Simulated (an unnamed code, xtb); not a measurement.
One start, two levels: Sb(Me)3 (intended: SMILES [CH3][Sb]([CH3])[CH3]), reference geometry (rough xTB geometry).

```xyz
13

Sb     0.3796     0.8072     0.8394
C      1.7393    -0.1200    -0.5858
H      2.7611     0.1815    -0.3883
H      1.4701     0.1872    -1.5898
H      1.6703    -1.1989    -0.5078
C     -1.0972     1.2728    -0.6809
H     -0.6908     2.0006    -1.3748
H     -1.9863     1.6871    -0.2195
H     -1.3603     0.3682    -1.2212
C     -0.5963    -1.0605     1.3643
H     -0.0873    -1.5219     2.2059
H     -0.5731    -1.7379     0.5156
H     -1.6292    -0.8653     1.6429
```
Charge 0, spin multiplicity 1.

With GFN2-xTB as run in xtb 6.7.1 the first stationary point (minimum) lies 3.28 kJ/mol below the start; the intended bonds are there; point group C3v.

What does B3LYP (VWN5)/def2-TZVP with def2 ECPs, restricted in the unnamed code give from the same start?

The same connectivity: the first stationary point (minimum) lies 6.11 kJ/mol below the start; the intended bonds are there; point group C3v.
Bond lengths (Å): Sb1–C2 2.183, Sb1–C6 2.183, Sb1–C10 2.183, C2–H3 1.090, C2–H4 1.090, C2–H5 1.090, C6–H7 1.090, C6–H8 1.090, C6–H9 1.090, C10–H11 1.090, C10–H12 1.090, C10–H13 1.090; angles (°): C2–Sb1–C6 95.0, C2–Sb1–C10 95.0, C6–Sb1–C10 95.0, Sb1–C2–H3 109.5, Sb1–C2–H4 109.4, Sb1–C2–H5 110.3, H3–C2–H4 108.7, H3–C2–H5 109.4, H4–C2–H5 109.4, Sb1–C6–H7 109.5, Sb1–C6–H8 109.4, Sb1–C6–H9 110.3, H7–C6–H8 108.7, H7–C6–H9 109.4 (the first ones only).  Bonds are judged by distance (1.2 times the sum of covalent radii, 1.32 for bridging hydrogen, 1.5 where pieces are held stiffly; atoms across a flat four-ring of two O, N, S or halogen bridges, and doubly bridged s-block atoms, are not joined).
